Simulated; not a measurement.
Reactions of `C[Si]F`.

Program: an electronic-structure code. Geometries: PBE0-D4/def2-TZVP. ΔE: electronic, gas phase. CBS: MP2 limit from def2 TZ/QZ plus the TZ coupled-cluster correction, frozen cores. Small cases extrapolate CCSD(T) itself. DFT in def2-TZVPP. For Ge outer-core shells are correlated without core-valence functions, which leaves a few kJ/mol of doubt a bond. Scalar relativity is left out up to krypton. Each species was taken in one conformer, which may not be the lowest.

| reaction | CCSD(T)/CBS(def2) (eV) |
| --- | --- |
| `C[Si]F` + `CCC1C=CCC1` → `CC[Si]C` + `FC1C=CCC1` | 2.26 |
| `C[Si]F` + `C[O][Ge][SH]` → `C[O][Ge][S]C` + `F[SiH]` | ? |
| `C[Si]F` + H₂ → `C[SiH]` + H–F | 1.63 |
| `C[Si]F` + `CNC=N` → `C/N=C/NC` + `F[SiH]` | 0.78 |
| `C[Si]F` + NH₃ → `N[Si]F` + CH₄ | -1.37 |
| `C[Si]F` + CH₃OH → `CO[Si]F` + CH₄ | ? |

Question: Fill in the missing values. (Best estimate.)

Answer: The calculation gave: `C[Si]F` + `C[O][Ge][SH]` → `C[O][Ge][S]C` + `F[SiH]`: +0.70 eV; `C[Si]F` + CH₃OH → `CO[Si]F` + CH₄: -1.81 eV.

Largest T1 diagnostic: 0.015, for `C[O][Ge][SH]`.

Extrapolated directly: `C[Si]F` + H₂ → `C[SiH]` + H–F; `C[Si]F` + NH₃ → `N[Si]F` + CH₄.

Wall-clock times of runs on species here: PBE0-D4/def2-TZVP vibrational analysis (16 runs), 0.15 s to 7.9 min each. They ran on 2 to 4 threads of various AMD EPYC, Arm Neoverse and Intel Xeon processors (where recorded). Some shared hosts; development build.
